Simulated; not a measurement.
Born–Oppenheimer molecular dynamics of ClH7O2SiSn (12 atoms, charge 0, multiplicity 1). It starts at the highest image of a converged band. Of that band: A structure lower than the last end lies on the path between it and the top, so the climb from that side starts below the end, which may itself be a saddle point or a shallow side well. Neighbouring images differ by up to 1.5 eV, so the band resolves the path poorly. A vibrational analysis at the climbing image gives one clearly imaginary mode, 1213i cm⁻¹: a first-order saddle point.

Theory: RKS BHLYP-D4/def2-SVP.

- ensemble: NVE (velocity Verlet)
- time step: 0.5 fs
- steps asked: 200
- starting velocities drawn for: 100 K
- seed: 10606

Frames 2.5 fs apart, positions in Å.

Velocities at 15 fs (Å/ps):

```
Sn -0.92 -0.60 -0.88
Cl 0.86 0.53 0.69
O 0.69 1.88 3.21
H 2.66 3.02 8.75
H 0.05 2.75 -9.13
O 1.62 -0.36 0.04
H -0.21 17.21 2.30
Si -0.24 -0.16 0.78
H -0.49 0.94 8.22
H 0.49 -7.99 -0.21
H 8.93 -0.97 8.37
H 36.65 17.28 -12.18
```

```xyz
12
Properties=species:S:1:pos:R:3 time_fs=15 energy_less_start_eV=-0.035 T=127
Sn -0.017 0.223 -0.215
Cl -1.220 0.462 2.326
O 1.627 0.335 -1.358
H 2.202 -0.419 -1.243
H -1.336 0.969 -0.921
O 0.079 -1.651 0.285
H -0.344 -1.846 1.128
Si 1.624 2.031 1.237
H 2.796 1.157 1.416
H 1.716 2.844 0.012
H 1.354 2.908 2.396
H 0.264 1.228 1.536
12
Properties=species:S:1:pos:R:3 time_fs=17.5 energy_less_start_eV=-0.094 T=173
Sn -0.019 0.222 -0.217
Cl -1.218 0.463 2.328
O 1.628 0.340 -1.349
H 2.208 -0.414 -1.220
H -1.332 0.979 -0.950
O 0.083 -1.652 0.285
H -0.346 -1.796 1.130
Si 1.625 2.032 1.239
H 2.796 1.160 1.437
H 1.717 2.825 0.010
H 1.381 2.905 2.416
H 0.360 1.266 1.485
12
Properties=species:S:1:pos:R:3 time_fs=20 energy_less_start_eV=-0.130 T=201
Sn -0.022 0.220 -0.219
Cl -1.217 0.463 2.328
O 1.626 0.345 -1.337
H 2.208 -0.406 -1.196
H -1.316 0.992 -0.986
O 0.088 -1.654 0.284
H -0.353 -1.740 1.134
Si 1.628 2.035 1.243
H 2.795 1.161 1.456
H 1.714 2.811 0.001
H 1.417 2.902 2.429
H 0.437 1.275 1.393
12
Properties=species:S:1:pos:R:3 time_fs=22.5 energy_less_start_eV=-0.229 T=277
Sn -0.025 0.217 -0.221
Cl -1.216 0.463 2.327
O 1.622 0.351 -1.324
H 2.202 -0.393 -1.172
H -1.282 1.007 -1.025
O 0.094 -1.656 0.284
H -0.363 -1.687 1.138
Si 1.638 2.042 1.248
H 2.796 1.160 1.469
H 1.709 2.803 -0.012
H 1.456 2.899 2.433
H 0.452 1.233 1.272
12
Properties=species:S:1:pos:R:3 time_fs=25 energy_less_start_eV=-0.195 T=251
Sn -0.029 0.215 -0.222
Cl -1.214 0.461 2.325
O 1.617 0.357 -1.309
H 2.201 -0.385 -1.150
H -1.236 1.023 -1.064
O 0.099 -1.658 0.284
H -0.366 -1.648 1.130
Si 1.652 2.053 1.254
H 2.797 1.155 1.474
H 1.707 2.800 -0.020
H 1.485 2.900 2.433
H 0.434 1.173 1.155
12
Properties=species:S:1:pos:R:3 time_fs=27.5 energy_less_start_eV=-0.168 T=231
Sn -0.034 0.212 -0.224
Cl -1.214 0.459 2.321
O 1.612 0.364 -1.292
H 2.201 -0.378 -1.131
H -1.188 1.040 -1.106
O 0.103 -1.659 0.286
H -0.368 -1.633 1.123
Si 1.668 2.065 1.259
H 2.798 1.146 1.471
H 1.712 2.804 -0.015
H 1.495 2.907 2.439
H 0.454 1.168 1.096
12
Properties=species:S:1:pos:R:3 time_fs=30 energy_less_start_eV=-0.345 T=366
Sn -0.040 0.208 -0.226
Cl -1.213 0.456 2.316
O 1.607 0.370 -1.275
H 2.198 -0.364 -1.120
H -1.147 1.060 -1.149
O 0.107 -1.660 0.288
H -0.371 -1.646 1.128
Si 1.687 2.078 1.264
H 2.799 1.135 1.462
H 1.727 2.820 -0.001
H 1.485 2.918 2.452
H 0.527 1.241 1.117
12
Properties=species:S:1:pos:R:3 time_fs=32.5 energy_less_start_eV=-0.381 T=395
Sn -0.046 0.203 -0.229
Cl -1.212 0.452 2.309
O 1.603 0.377 -1.258
H 2.203 -0.353 -1.113
H -1.116 1.081 -1.189
O 0.111 -1.660 0.291
H -0.369 -1.685 1.131
Si 1.710 2.094 1.269
H 2.806 1.127 1.449
H 1.756 2.852 0.017
H 1.465 2.931 2.465
H 0.578 1.323 1.177
12
Properties=species:S:1:pos:R:3 time_fs=35 energy_less_start_eV=-0.541 T=518
Sn -0.053 0.199 -0.230
Cl -1.211 0.447 2.300
O 1.601 0.384 -1.240
H 2.214 -0.344 -1.109
H -1.091 1.099 -1.220
O 0.113 -1.660 0.295
H -0.360 -1.742 1.127
Si 1.738 2.113 1.274
H 2.821 1.127 1.435
H 1.800 2.901 0.035
H 1.449 2.940 2.471
H 0.532 1.348 1.234
12
Properties=species:S:1:pos:R:3 time_fs=37.5 energy_less_start_eV=-0.581 T=549
Sn -0.061 0.194 -0.232
Cl -1.210 0.442 2.289
O 1.601 0.391 -1.223
H 2.223 -0.327 -1.107
H -1.073 1.109 -1.235
O 0.115 -1.661 0.299
H -0.352 -1.805 1.126
Si 1.769 2.135 1.281
H 2.844 1.138 1.426
H 1.857 2.959 0.056
H 1.447 2.947 2.471
H 0.443 1.346 1.272
12
Properties=species:S:1:pos:R:3 time_fs=40 energy_less_start_eV=-0.560 T=534
Sn -0.070 0.190 -0.233
Cl -1.210 0.436 2.276
O 1.603 0.398 -1.205
H 2.233 -0.310 -1.104
H -1.063 1.108 -1.235
O 0.117 -1.663 0.302
H -0.347 -1.862 1.124
Si 1.799 2.157 1.287
H 2.871 1.158 1.422
H 1.924 3.016 0.088
H 1.464 2.954 2.474
H 0.404 1.373 1.287
12
Properties=species:S:1:pos:R:3 time_fs=42.5 energy_less_start_eV=-0.705 T=645
Sn -0.080 0.185 -0.232
Cl -1.210 0.429 2.261
O 1.607 0.406 -1.188
H 2.249 -0.301 -1.099
H -1.068 1.099 -1.225
O 0.119 -1.667 0.305
H -0.340 -1.904 1.110
Si 1.828 2.179 1.292
H 2.903 1.184 1.425
H 1.995 3.068 0.127
H 1.501 2.966 2.489
H 0.452 1.444 1.274
```

Of the whole run (100 fs, mean temperature of the second half 1291 K): The conserved energy stayed within 0.084 meV per atom of its start (net change 0.0098 meV per atom), so the integration is sound. The kinetic energy rose, since the run started high on the potential surface and went downhill. It ends in pieces (ClH3O2Sn + H4Si), so much of that is their flight and rotation, not heat. A run of 0.1 ps of so small a system gives no equilibrium averages. The orbitals stay closed-shell, which can raise the energy where a bond breaks towards radicals; this wasn't checked here.

Time of the run: 8.4 min on 4 threads of Arm Neoverse V2, on a shared host, peak memory 0.34 GiB.
